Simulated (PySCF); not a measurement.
Spinor energies of Sg⁸⁵⁺ (seaborgium, charge +85)

Start: [Ar] 3d3; 3d3/2 filled at m_j = -1/2, +1/2, +3/2. Calculated with PySCF 2.14 in an even-tempered Gaussian basis (14 s from 37 bohr⁻², ratio 2.8; 13 p from 48 bohr⁻², ratio 2.8; 8 d from 48 bohr⁻², ratio 2.8; 3 f from 150 bohr⁻², ratio 3): generalised Hartree-Fock with the X2C-1e Hamiltonian and a Gaussian nucleus; one run each with spin-orbit coupling (SO) switched off, then screened by Boettger's factors.

| spinor shell | electrons | ε, spin-free (eV) | ε, screened SO (eV) | weight of nominal j (screened SO) | rms radius, screened SO (bohr) |
| --- | --- | --- | --- | --- | --- |
| 1s1/2 | 2 | -173698.8 | -173483.6 | 1.000 | 0.0120 |
| 2s1/2 | 2 | -40605.5 | -40529.5 | 1.000 | 0.0489 |
| 2p1/2 | 2 | -33442.4 | -39577.5 | 1.000 | 0.0402 |
| 3s1/2 | 2 | -15561.2 | -15537.3 | 1.000 | 0.122 |
| 3p1/2 | 2 | -13530.7 | -15164.0 | 1.000 | 0.114 |
| 3p3/2 | 4 | -13530.7 | -12992.9 | 1.000 | 0.135 |
| 3d3/2 | 3 | -12340.0 | -12558.6 | 1.000 | 0.114 |

**Question.** Where does 2p3/2 lie, and what is the 2p spin-orbit splitting (screened SO)?

**Answer.** At -31515.5 eV, 8062.1 eV above 2p1/2.

```csv
quantity,spin-free,screened SO
E (hartree),-31277.61978,-31530.23498
M_J,3/2,3/2
⟨J²⟩,6.750,3.751
⟨L²⟩,12.000,7.627
⟨S²⟩,3.750,2.296
```

Each row is a mean over spinors that exchange with the open shell spreads, by up to 43.349 eV (3p1/2).

Breit and QED terms are absent; they matter most for the inner s and p1/2 levels.

Densities and radii are taken from the X2C orbitals without a picture-change correction, which distorts them close to the nucleus.

Without spin-orbit coupling the j labels of p, d and f shells carry no meaning; the spin-free column gives the mean over the occupied spinors of each nl shell, and its ⟨J²⟩ belongs to a mixture of degenerate components.

Time and hardware: of two timed runs behind this, the shorter needed 6.2 s of wall time and the longer 13 s, on one thread of Arm Neoverse V1. The hosts were shared with other jobs, which can slow a run. Work shared with other runs, such as the integrals, isn't counted.
